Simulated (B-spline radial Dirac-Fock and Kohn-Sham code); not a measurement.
## Kohn-Sham estimates against Dirac-Fock for the levels of Cm⁷²⁺

System: Cm⁷²⁺ in the configuration [Ar] 3d6.

The density-functional columns are spherical, spin-unpolarised Dirac-Kohn-Sham results without Breit or QED terms: −ε is minus the orbital energy of the initial state and ΔSCF the difference of two total energies. The reference in the last column comes from relaxed Dirac-Fock hole states (ΔSCF) with Breit and QED corrections and a finite nucleus. All numbers are from a radial finite-basis atomic code, in eV; a selection of levels is shown. The Kohn-Sham columns are given as differences from the reference. For the 1s level of heavy atoms much of the gap between ΔSCF and the reference is the Breit and QED part, -854.9 eV here; for other levels the error of the functional can be larger.

| level | LDA −ε − DF | LDA ΔSCF − DF | Dirac-Fock |
| --- | --- | --- | --- |
| 1s | -23.1 | +860.0 | 133833.8 |
| 2s | -214.2 | -3.4 | 29968.1 |
| 2p1/2 | -132.4 | +132.0 | 29131.1 |
| 2p3/2 | -180.5 | +29.7 | 24399.9 |
| 3s | -119.3 | -32.4 | 11278.4 |
| 3p1/2 | -82.0 | +11.3 | 10922.3 |
| 3p3/2 | -89.2 | -7.0 | 9716.6 |
| 3d | -85.0 | +9.0 | 9101.1 |

Values without a named source are computed, but for edge energies of neutral atoms, which are taken from tables.
